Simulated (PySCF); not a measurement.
Computed with PBE-D3(BJ)/def2-TZVP // PBE-D3(BJ)/def2-SVP (PySCF). Gas-phase values, no solvent. 

Reference species: [Mo(Cl)5(CH3)] (neutral, multiplicity 1).

```json
{
 "LUMO": "-5.87 eV",
 "mean_distance_from_the_central_atom_to_its_bonded_neighbours": "2.294 Å"
}
```

Changed species: [Mo(CH3)6] (6 of 6 Cl replaced by CH3; the reference has 1 of 6 Cl replaced by CH3).

**Question.** Give the shifts of the LUMO and mean distance from the central atom to its bonded neighbours.

**Answer.** the LUMO increases by 2.85 eV, to -3.02 eV; the mean distance from the central atom to its bonded neighbours drops by 0.138 Å, to 2.156 Å.
